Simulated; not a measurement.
All-electron atom: Md II in [Rn] 5f11 6d2 7s1 (not the ground configuration).

Calculated with a radial shooting solver on a logarithmic mesh with Libxc functionals: scalar-relativistic Kohn-Sham, PBE, spin-polarised, spherical densities, point nucleus; open shells are filled with parallel spins first (spin-orbit coupling, left out, can overturn this in heavy ions).

Energy parts (eV):
total: -970171.78
kinetic: 1199849.07
electron-nucleus: -2509074.02
Hartree: 354311.64
exchange-correlation: -15258.46

Orbitals (lengths in bohr, moments of r in powers of bohr; r(max) is where P^2 peaks):
orbital  occ.  eigenvalue (eV)    r(max)
1s up       1        -146710.9  0.006740
1s down     1        -146710.9  0.006740
2s up       1        -28478.96   0.04142
2s down     1        -28478.90   0.04142
2p up       3        -22713.04   0.03660
2p down     3        -22712.99   0.03660
3s up       1        -7409.523    0.1182
3s down     1        -7409.038    0.1182
3p up       3        -5844.825    0.1237
3p down     3        -5844.302    0.1237
3d up       5        -4694.990    0.1016
3d down     5        -4694.562    0.1016
4s up       1        -1998.434    0.2622
4s down     1        -1998.103    0.2622
4p up       3        -1490.264    0.2855
4p down     3        -1489.989    0.2855
4d up       5        -1052.099    0.2879
4d down     5        -1051.787    0.2879
4f up       7        -611.9659    0.2458
4f down     7        -611.4831    0.2458
5s up       1        -475.0411    0.5325
5s down     1        -473.5841    0.5321
5p up       3        -311.8340    0.5982
5p down     3        -310.0160    0.5977
5d up       5        -160.7888    0.6654
5d down     5        -158.7320    0.6646
5f up       7         -22.7251    0.7943
5f down     4         -20.5551    0.7933
6s up       1         -77.9773     1.105
6s down     1         -75.9423     1.106
6p up       3         -39.1356     1.344
6p down     3         -37.1426     1.344
6d up       2          -9.4901     1.970
6d down     0          -7.3904     1.957
7s up       1         -12.0680     2.769
7s down     0          -9.9629     2.794

The highest occupied level is 6d up at -9.490 eV. The configuration is held as typed, so some empty levels lie below it. Summed over all electrons, <r^2> = 71.59 bohr^2, which gives a Langevin (diamagnetic) susceptibility term of -56.7 x 10^-6 cm^3/mol. Spin moment in Bohr magnetons: 6.

Time and hardware: the run behind this took 0.41 s (wall time) on one thread (processor not recorded).
